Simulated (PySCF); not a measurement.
# Electric field gradients and quadrupole coupling constants

Compound: ZnMe2(OMe2)2, C6H18O2Zn (singlet state).
Geometry (PBE0-D3(BJ)/def2-SVP, Å), atoms numbered from 1 in this order:
```xyz
27
C6H18O2Zn angstrom
Zn     0.9906   -0.0218    0.6706
C      0.2677   -0.0280    2.5172
H      0.3028   -1.0371    2.9656
H     -0.7866    0.2990    2.5605
H      0.8361    0.6286    3.1984
C      2.4156   -0.0168   -0.7083
H      2.9460    0.9515   -0.7440
H      2.0247   -0.1997   -1.7251
H      3.1913   -0.7804   -0.5235
O     -0.5048    1.4874   -0.2678
C     -0.5048    1.5452   -1.6701
C     -0.4935    2.7432    0.3557
H     -0.5163    0.5099   -2.0333
H      0.4005    2.0500   -2.0529
H     -1.3982    2.0795   -2.0422
H      0.4007    3.3283    0.0705
H     -1.3945    3.3264    0.0911
H     -0.4791    2.5718    1.4402
O     -0.4836   -1.4735   -0.3691
C     -1.7776   -1.5244    0.1721
C      0.0733   -2.7294   -0.6485
H     -2.0969   -0.4872    0.3343
H     -1.7898   -2.0601    1.1382
H     -2.4756   -2.0235   -0.5248
H      0.1548   -3.3481    0.2646
H     -0.5337   -3.2773   -1.3922
H      1.0783   -2.5590   -1.0567
```

Field gradients from the PBE0/pcSseg-1 (pcSseg-2 on Zn) density (PySCF, non-relativistic), principal values in atomic units, ordered |Vxx| ≤ |Vyy| ≤ |Vzz|:

| atom | Vxx | Vyy | Vzz |
| --- | --- | --- | --- |
| Zn1 | 1.0971 | 1.6606 | -2.7577 |
| O10 | 0.0603 | 1.8935 | -1.9538 |
| O19 | 0.0595 | 1.8950 | -1.9545 |

Question: Find the asymmetry η = (Vxx − Vyy)/Vzz and the couplings χ = eQV/h (234.96 MHz × Q in barn × V in au), with Q(67Zn) = 0.15 b, Q(17O) = −0.0256 b.

Answer: 
| atom | environment | nucleus | η | χzz (MHz) | χxx (MHz) | χyy (MHz) |
| --- | --- | --- | --- | --- | --- | --- |
| Zn1 | zinc bonded to 2 C and 2 O | 67Zn | 0.20 | -97.20 | 38.67 | 58.53 |
| O10 | oxygen bonded to 2 C and Zn | 17O | 0.94 | 11.75 | -0.36 | -11.39 |
| O19 | oxygen bonded to 2 C and Zn | 17O | 0.94 | 11.76 | -0.36 | -11.40 |

At O10 and O19 η is above 0.9: Vyy and Vzz are nearly equal in size and opposite in sign, so a small change could swap them and flip the sign of χzz. 

Question: What is Vzz at Zn1 in SI units (1 au = 9.71736 × 10²¹ V/m²)?

Answer: -2.7577 au = -26.798 × 10²¹ V/m².

Were the hydrogens deuterons (Q(2H) = 0.00286 b), χzz would run from 184 kHz (H16 and H25) to 204 kHz (H5, H9, H8, H3 and 2 more).

Isolated species at its PBE0-D3(BJ)/def2-SVP geometry, gas phase. With a basis this small, the couplings can be 20 % off. Field gradients at transition-metal nuclei can change strongly with the functional.

The PBE0/pcSseg-1 Zn:pcSseg-2 NMR shielding run behind this (27 atoms in its input) took 55 s (wall time) on 2 threads of Intel Xeon 6975P-C, with a peak memory of 2.3 GiB. The host was shared, so the time is rough.
